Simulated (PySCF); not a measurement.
C3H4N2 (SMILES C1=NCN=C1), singlet, geometry from GFN2-xTB. Base run: CCSD(T)/cc-pVDZ in PySCF.

The PySCF input:
```python
from pyscf import gto, scf, cc

mol = gto.M(
    atom='''
C     0.745367    0.856463   -0.262840
N    -0.511604    1.070377   -0.177436
C    -1.100808   -0.191148    0.156470
N    -0.060620   -1.169740    0.258772
C     1.028215   -0.548492    0.010741
H     1.453631    1.627620   -0.503387
H    -1.826022   -0.485767   -0.606745
H    -1.647332   -0.117358    1.100449
H     1.988646   -1.029892    0.014099
''',
    basis='cc-pvdz',
    charge=0,
    spin=0,
    verbose=4,
    max_memory=1800,
)

mf = scf.RHF(mol)
mf.kernel()

mycc = cc.CCSD(mf, frozen=5)
mycc.kernel()
et = mycc.ccsd_t()
print('E(CCSD(T)) = %.10f' % (mycc.e_tot + et))
```

Each row names what was changed in the base input (with any setting that the change needs).

| change | ΔE vs base (mEh) | MP2 correlation (Eh) | CC correlation without the perturbative part (Eh) | basis functions | core-seconds (rough) |
|---|---|---|---|---|---|
| base | 0.000 | -0.71216 | -0.74278 | 90 | 20 |
| method = mp2 | 60.695 | -0.71216 | - | 90 | 2 |
| method = ccsd | 30.073 | -0.71216 | -0.74278 | 90 | 10 |
| method = cisd | 151.6 | - | - | 90 | 5 |
